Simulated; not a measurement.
Pa I, 91 electrons, occupied as [Rn] 5f2 6d1 7s2. Method: Dirac Kohn-Sham, PBE, spin-unpolarised, spherical densities, finite nucleus; open shells fill j = l - 1/2 first; Fermi nuclear charge, rms radius 5.6995 fm; computed with a radial shooting solver on a logarithmic mesh with Libxc functionals.

Unscreened Slater integrals over Kohn-Sham orbitals (hartree). Large and small components are both included. Empty in this configuration: 6d5/2.

\begin{tabular}{lr}
integral & value \\ \hline
F0(5f5/2,5f5/2) & 0.57953 \\
F2(5f5/2,5f5/2) & 0.27756 \\
F4(5f5/2,5f5/2) & 0.17764 \\
F0(5f5/2,6d3/2) & 0.34915 \\
F2(5f5/2,6d3/2) & 0.11990 \\
G1(5f5/2,6d3/2) & 0.090284 \\
G3(5f5/2,6d3/2) & 0.061444 \\
F0(5f5/2,7s1/2) & 0.27143 \\
G3(5f5/2,7s1/2) & 0.022268 \\
F0(5f5/2,6p3/2) & 0.50171 \\
F2(5f5/2,6p3/2) & 0.22995 \\
G2(5f5/2,6p3/2) & 0.16834 \\
G4(5f5/2,6p3/2) & 0.12088 \\
F0(5f5/2,6d5/2) & 0.33114 \\
F2(5f5/2,6d5/2) & 0.10809 \\
F4(5f5/2,6d5/2) & 0.058457 \\
G1(5f5/2,6d5/2) & 0.077628 \\
G3(5f5/2,6d5/2) & 0.053197 \\
G5(5f5/2,6d5/2) & 0.038735 \\
F0(6d3/2,6d3/2) & 0.28069 \\
F2(6d3/2,6d3/2) & 0.14231 \\
F0(6d3/2,7s1/2) & 0.23895 \\
G2(6d3/2,7s1/2) & 0.092687 \\
F0(6d3/2,6p3/2) & 0.33934 \\
F2(6d3/2,6p3/2) & 0.15340 \\
G1(6d3/2,6p3/2) & 0.16772 \\
G3(6d3/2,6p3/2) & 0.10371 \\
F0(6d3/2,6d5/2) & 0.27133 \\
F2(6d3/2,6d5/2) & 0.13681 \\
G2(6d3/2,6d5/2) & 0.13649 \\
G4(6d3/2,6d5/2) & 0.088655 \\
F0(7s1/2,7s1/2) & 0.21681 \\
F0(7s1/2,6p3/2) & 0.26656 \\
G1(7s1/2,6p3/2) & 0.029145 \\
F0(7s1/2,6d5/2) & 0.23366 \\
G2(7s1/2,6d5/2) & 0.097304 \\
F0(6p3/2,6p3/2) & 0.46439 \\
F2(6p3/2,6p3/2) & 0.25319 \\
F0(6p3/2,6d5/2) & 0.32305 \\
F2(6p3/2,6d5/2) & 0.13967 \\
G1(6p3/2,6d5/2) & 0.14511 \\
G3(6p3/2,6d5/2) & 0.089900 \\
F0(6d5/2,6d5/2) & 0.26285 \\
F2(6d5/2,6d5/2) & 0.13244 \\
F4(6d5/2,6d5/2) & 0.085852 \\
\end{tabular}

The calculation behind this took 0.27 s of wall time on one thread (processor not recorded).
